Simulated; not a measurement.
**One elementary step**

Start structure (TiZnN4H10S2, singlet), relaxed at PBE0-D4/def2-TZVP:

Ti1  (-0.646, -0.864, -0.143)
N2  (0.889, -0.800, 0.951)
N3  (-0.794, -2.530, -0.984)
N4  (-2.187, -0.412, 0.785)
N5  (-0.248, 0.571, -1.482)
H6  (0.431, 2.793, 2.236)
S7  (-0.413, 2.622, 1.207)
Zn8  (1.053, 1.589, -0.157)
S9  (3.174, 1.401, -0.809)
H10  (1.840, -0.963, 0.638)
H11  (0.885, -0.549, 1.930)
H12  (-1.471, -2.749, -1.703)
H13  (-0.207, -3.333, -0.806)
H14  (-3.068, -0.888, 0.909)
H15  (-2.154, 0.466, 1.299)
H16  (-1.007, 1.194, -1.732)
H17  (0.241, 0.316, -2.332)
H18  (3.683, 2.137, 0.192)
(Å)

The step: TiZnN₄H₁₀S₂ ([NH2][Ti]([NH2])([NH2])[NH2][Zn]([SH])[SH]) → TiZnN₄H₁₀S₂ ([NH2][Ti]1([NH2])([NH3])[NH2][Zn]([SH])[S]1); bonds formed: Ti1–S7, N2–H6; bonds broken: H6–S7; bonds weakened to dative contacts: Ti1–N2. Program: an electronic-structure code. Basis: def2-TZVPP and def2-QZVPP. Cores are frozen in the correlated methods. The 3s and 3p shells of Cu and Zn are frozen; filled d shells are correlated. Extrapolation: Hartree–Fock as exp(−7.88 √X), correlation as X^−2.97. Energies below are by CCSD(T) at an estimated basis limit (MP2 extrapolated from triple and quadruple zeta, plus CCSD(T) − MP2 in triple zeta).

Q: What are the electronic barrier and the energy of the step, from the start structure to the end structure? (To be estimated.)

A: Computed: Barrier 15.39 kcal/mol; step energy -19.12 kcal/mol (downhill); reverse barrier, their difference, 34.50 kcal/mol. Barrier and step energy count from the start structure, the reverse barrier from the end structure.

The saddle point: One imaginary mode of 949i cm⁻¹.
```json
{"pair": "Ti1–S7", "start (Å)": "3.75", "saddle (Å)": "2.58", "end (Å)": "2.27"}
{"pair": "N2–H6", "start (Å)": "3.84", "saddle (Å)": "1.48", "end (Å)": "1.01"}
{"pair": "Ti1–N2", "start (Å)": "1.89", "saddle (Å)": "2.01", "end (Å)": "2.28"}
{"pair": "H6–S7", "start (Å)": "1.34", "saddle (Å)": "1.53", "end (Å)": "2.98"}
```

Zero-point energy (harmonic, PBE0-D4): ZPE is 75.77 kcal/mol at the start and 75.21 kcal/mol at the saddle, so the barrier goes from 15.39 to 14.83 kcal/mol.

T1 diagnostic: at most 0.023.

Exchanges of this kind with a chalcogen hydride build sulfide and selenide films. Here a small cluster stands in for the surface site.

Labels in which every atom is bracketed show which atoms are joined, not bond orders.

For scale, one of the runs: CCSD(T)/def2-TZVPP, 476 basis functions, launched by `dft run in.yaml --threads 4 --pin off --events-out ev --progress --plain --max-ram 66560MiB --backend cuda --devices 0, --max-vram 37GiB`. Time: 95 s of wall clock on 4 CPU threads of an AMD EPYC 7R13 and a share of one NVIDIA H100; the host was shared. Peak host memory: 1.3 GiB.
